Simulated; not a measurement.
Reaction (isomerisation): `CB([SiH3])Cl` → `C[SiH2]BCl`

Gas-phase electronic energies from the program, PBE0-D4/def2-TZVP geometries. CCSD(T)/CBS adds triple-zeta CCSD(T) − MP2 to the extrapolated MP2 energy (def2 sets, frozen cores). DFT in def2-TZVPP. Each species was taken in one conformer, which may not be the lowest.

```
             level  ΔE (kJ/mol)
            B97M-V         19.8
             BHLYP         14.4
     CCSD/def2-SVP         21.7
SCS-MP2/def2-TZVPP         12.7
```

Task: What does CCSD(T)/CBS give? (An estimate is asked.)

Result: Computed: +13.4 kJ/mol. The listed levels differ from it by 6.4, 1.0, 8.3, -0.7 kJ/mol.

Largest T1 diagnostic among the species: 0.012.

Leaving LDA and LC-ωPBE aside and taking each functional with its dispersion term where it has one, the values, not all of them listed here, spread over 5.4 kJ/mol, from B2PLYP to B97M-V. LDA lies +5.2 kJ/mol from PBE without D4. At CCSD(T), def2-SVP lies +8.8 kJ/mol from the extrapolated value and def2-TZVPP +0.3 kJ/mol.

CCSD(T)/CBS has its own doubt, a few kJ/mol and more with outer-core shells, so smaller differences from it don't rank the levels.

Wall-clock times of runs on species here (10 atoms): LC-wPBE/def2-TZVPP single point, 2.2 s; PBE0-D4/def2-TZVP vibrational analysis (2 runs), 98 s to 7.9 min each. They ran on 2 threads of Intel Xeon Platinum 8581C (where recorded). Some hosts were shared with other jobs. The program was a development build.
